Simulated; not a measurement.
Kinetic energies: the exact non-interacting value of the Kohn-Sham orbitals and orbital-free approximations, as 100 (|E| - |E exact|)/|E exact|, negative where the magnitude is too small. Species: Be+ [He] 2s1; Se+ [Ar] 3d10 4s2 4p3; Og [Rn] 5f14 6d10 7s2 7p6; Dy63+ [He] 2s1; Hs+ [Rn] 5f14 6d5 7s2. Calculated with a radial shooting solver on a logarithmic mesh with Libxc functionals: non-relativistic Kohn-Sham, exchange-only B88, spin-polarised, spherical densities, point nucleus. Every spin shell is full or empty, so the densities are truly spherical. Functionals are evaluated on that one density, not self-consistently.

[
 {"functional": "exact (hartree)", "Be+": "14.2699", "Se+": "2399.66", "Og": "46324.4", "Dy63+": "4833.15", "Hs+": "37553.9"},
 {"functional": "Thomas-Fermi", "Be+": "-10.06", "Se+": "-6.02", "Og": "-4.08", "Dy63+": "-9.97", "Hs+": "-4.18"},
 {"functional": "von Weizsacker", "Be+": "-4.12", "Se+": "-52.72", "Og": "-68.95", "Dy63+": "-7.71", "Hs+": "-68.01"},
 {"functional": "TF + vW", "Be+": "+85.82", "Se+": "+41.26", "Og": "+26.98", "Dy63+": "+82.32", "Hs+": "+27.81"},
 {"functional": "LC94", "Be+": "+0.39", "Se+": "0.00", "Og": "+0.03", "Dy63+": "+0.09", "Hs+": "+0.04"},
 {"functional": "revAPBEK", "Be+": "+1.19", "Se+": "+0.30", "Og": "+0.15", "Dy63+": "+0.84", "Hs+": "+0.17"},
 {"functional": "Perdew 92", "Be+": "+0.61", "Se+": "-0.75", "Og": "-0.62", "Dy63+": "+0.31", "Hs+": "-0.62"},
 {"functional": "Thakkar", "Be+": "+0.63", "Se+": "-0.50", "Og": "-0.89", "Dy63+": "+0.26", "Hs+": "-0.85"},
 {"functional": "Pearson", "Be+": "-3.97", "Se+": "-1.13", "Og": "-0.74", "Dy63+": "-4.13", "Hs+": "-0.75"},
 {"functional": "DePristo-Kress", "Be+": "-0.16", "Se+": "-0.11", "Og": "-0.22", "Dy63+": "-0.20", "Hs+": "-0.20"},
 {"functional": "Ernzerhof", "Be+": "+3.38", "Se+": "-0.41", "Og": "-0.46", "Dy63+": "+3.11", "Hs+": "-0.44"}
]

Cost: 5 timed runs behind this needed 0.1 to 0.51 s of wall time each (median 0.26 s), on one thread (processor not recorded).
